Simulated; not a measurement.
The numbers below are computed, except where a source is named.
Polarisability of the rhenium ion Re4+, [Xe] 4f14 5d3, at imaginary frequency. Level of theory: scalar-relativistic Kohn-Sham, LB94 model potential, spin-polarised, spherical densities, finite nucleus; open shells are filled with parallel spins first (spin-orbit coupling, left out, can overturn this in heavy ions); Fermi nuclear charge, rms radius 5.3698 fm (a radial shooting solver on a logarithmic mesh with Libxc functionals). Response by self-consistent Sternheimer equations with the Hartree and adiabatic LDA kernel, the relativistic mass of each level held fixed and spin-orbit coupling left out.

| w (hartree) | alpha1(iw) (bohr^3) |
|---|---|
| 0.00266 | 4.714 |
| 0.0143 | 4.713 |
| 0.0360 | 4.707 |
| 0.0697 | 4.690 |
| 0.118 | 4.646 |
| 0.186 | 4.553 |
| 0.280 | 4.375 |
| 0.413 | 4.074 |
| 0.605 | 3.621 |
| 0.892 | 3.018 |
| 1.35 | 2.293 |
| 2.12 | 1.518 |
| 3.59 | 0.8239 |
| 6.94 | 0.3434 |
| 17.5 | 0.09042 |

Static values: alpha1 = 4.714 bohr^3 (0.6985 angstrom^3; uncoupled 6.941). C6 = 22.44, triple-dipole C9 = 71.93 atomic units. One-pole (London) frequency 4 C6 / (3 alpha1^2) = 1.347 hartree, against 2.006 for minus the highest occupied eigenvalue.

The run behind this took 1.7 s of wall time on one thread (processor not recorded).
